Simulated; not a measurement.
Kinetic energies: the exact non-interacting value of the Kohn-Sham orbitals and orbital-free approximations, as 100 (|E| - |E exact|)/|E exact|, negative where the magnitude is too small. Species: No2+ [Rn] 5f14; Xe3+ [Kr] 4d10 5s2 5p3. All-electron calculation, non-relativistic Kohn-Sham, PBE, spin-polarised, spherical densities, point nucleus. Program: a radial shooting solver on a logarithmic mesh with Libxc functionals. Every spin shell is full or empty, so the densities are truly spherical. Functionals are evaluated on that one density, not self-consistently.

functional,No2+,Xe3+
exact (hartree),32788.0,7229.39
Thomas-Fermi,-4.26,-5.19
von Weizsacker,-67.39,-59.45
TF + vW/9,-0.63,-0.68
TF + vW/5,+2.27,+2.92
APBEK,+0.06,+0.10
revAPBEK,+0.18,+0.27
LKT,+14.53,+18.63
PG1,+11.30,+14.62
DePristo-Kress,-0.19,-0.12

Timing: of two timed runs behind this, the shorter took 0.31 s of wall time and the longer 0.49 s, on one thread (processor not recorded).
